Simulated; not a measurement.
Values are calculated unless marked as measured or tabulated.
Species: Cn. Configuration: [Rn] 5f14 6d10 7s2 (a chosen configuration; the ground configuration is not known). Code: a radial shooting solver on a logarithmic mesh with Libxc functionals. Model: scalar-relativistic Kohn-Sham, BLYP, spin-polarised, spherical densities, finite nucleus; Fermi nuclear charge, rms radius 6.07 fm (estimated from 0.836 A^(1/3) + 0.57 fm).

X-ray form factor f0, the Fourier transform of the density (f0(0) = 112):

sin(theta)/lambda (1/angstrom)  f0 (electrons)
0.05                                   110.596
0.1                                    106.840
0.15                                   101.728
0.2                                     96.172
0.25                                    90.720
0.3                                     85.606
0.4                                     76.568
0.5                                     68.950
0.6                                     62.482
0.8                                     52.200
1                                       44.587
1.25                                    37.694
1.5                                     32.605
2                                       24.836

The calculation behind this took 0.49 s of wall time on one thread (processor not recorded).
